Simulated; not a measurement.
`C[Si](C)(O)Cl` + `[O]=[V]([OH])([OH])[OH]` → `C[O][V](=[O])([OH])[OH]` + `C[SiH](O)Cl`  (substitution at a C–Si bond)

Gas-phase electronic energies from the program, PBE0-D4/def2-TZVP geometries. CCSD(T)/CBS adds triple-zeta CCSD(T) − MP2 to the extrapolated MP2 energy (def2 sets, frozen cores). DFT in def2-TZVPP. B3LYP here is the variant with VWN-RPA as its local correlation; programs differ in this. For V outer-core shells are correlated without core-valence functions, which leaves a few kJ/mol of doubt a bond. Scalar relativity is left out up to krypton. One conformer a species, not always the lowest.

| level | ΔE (kcal/mol) | difference from CCSD(T)/CBS |
| --- | --- | --- |
| LDA (SPW92) | 24.2 | -0.6 |
| B97M-V | 24.8 | 0.0 |
| BHLYP-D4 | 23.8 | -1.0 |
| ωB97X-V | 24.1 | -0.7 |
| B3LYP | 22.2 | -2.6 |
| r2SCANh | 25.0 | 0.2 |
| LC-ωPBE | 25.4 | 0.6 |
| HF/def2-TZVPP | 21.8 | -3.0 |
| CCSD(T)/def2-TZVPP | 24.1 | -0.7 |
| CCSD/CBS(def2) | 24.9 | 0.1 |
| CCSD(T)/CBS | 24.8 | 0 |

Largest T1 diagnostic among the species: 0.032, so the coupled-cluster value is less sure than usual.

From BLYP to BHLYP (50 % exact exchange), in def2-TZVPP and without D4, ΔE moves by +1.9 kcal/mol. At CCSD(T), def2-SVP lies −6.4 kcal/mol from the extrapolated value and def2-TZVPP −0.7 kcal/mol. In def2-TZVPP, CCSD(T) changes the Hartree–Fock value by +2.3 kcal/mol (the triples alone add −0.1 kcal/mol) and MP2 changes it by +2.7 kcal/mol.

CCSD(T)/CBS has its own doubt, a few kJ/mol and more with outer-core shells, so smaller differences from it don't rank the levels.

Wall-clock times of runs on species here (8 to 12 atoms): LC-wPBE/def2-TZVPP single point (3 runs), 2.5 to 3 s each on 3 to 4 threads, plus one NVIDIA H100 GPU for one of the runs; CCSD(T)/def2-TZVPP single point (4 runs), 13 s to 3.3 min each on 2 to 4 threads, plus one NVIDIA H100 GPU for one of the runs. The processor was Arm Neoverse V2 (where recorded). Some hosts and some GPUs were shared with other jobs. The program was a development build.
